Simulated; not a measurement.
The same path of BrCl$_{3}$FHHf (7 atoms, charge 0, multiplicity 1) was run 3 times with different band settings. Lost on the way: Br6–H7. Made: F2–H7.

Theory: RKS B3LYP-D4/def2-SVP.

Relaxed end points:

```xyz
7
Properties=species:S:1:pos:R:3
Hf 0.072 0.000 -0.086
F 0.243 0.000 1.819
Cl 2.307 0.000 -0.783
Cl -0.810 1.975 -1.017
Cl -0.810 -1.975 -1.017
Br -2.917 0.000 1.399
H -2.216 0.000 2.647
```

```xyz
7
Properties=species:S:1:pos:R:3
Hf -0.474 0.000 -0.100
F -0.065 0.000 2.176
Cl 1.885 0.000 0.009
Cl -0.867 1.882 -1.417
Cl -0.867 -1.882 -1.417
Br -2.743 0.000 1.261
H -1.000 0.000 2.451
```

Common settings: spring 5.0 eV/Å²; optimiser quadratic models (default); start path through a guess of the saddle point; end points relaxed.

| run | movable images | climbing image | force threshold | iteration limit |
| --- | --- | --- | --- | --- |
| 1 | 9 | yes | 0.05 eV/Å | 39 |
| 2 | 9 | yes | 0.2 eV/Å | 46 |
| 3 | 4 | no | 0.05 eV/Å | 60 |

Problem. What does each run give, and how far can it be trusted?

Solution. Run 1: converged after 9 iterations, highest image 0.456 eV above the first end. A vibrational analysis at the climbing image gives one clearly imaginary mode, 494i cm⁻¹: a first-order saddle point.
Run 2: converged after 8 iterations, highest image 0.457 eV above the first end. The threshold of 0.2 eV/Å is loose, so the images may lie well off the minimum-energy path. Another band between the same ends (9 images) ends at a top of the same energy, where a vibrational analysis finds 1 clearly imaginary mode.
Run 3: converged after 10 iterations, highest image 0.398 eV above the first end. No image climbed, so the highest image needn't sit at the top of the path.
The orbitals stay closed-shell, which can raise the energy where a bond breaks towards radicals; this wasn't checked here.

Wall times: B3LYP-D4/def2-SVP relaxation (2 runs, 7 atoms), 37 to 39 s each; B3LYP-D4/def2-SVP vibrational analysis, 61 s; B3LYP-D4/def2-SVP path search (3 runs, 7 atoms), 2.6 to 5.2 min each. They ran on 4 threads of Arm Neoverse V2. Launch command: `dft run input.yaml --threads 4 --pin off --max-ram 5120MiB --backend cpu --events-out ev --progress --plain --runs-dir out`. Each time covers all that its run computed. The hosts were shared with other jobs. The program was a development build.
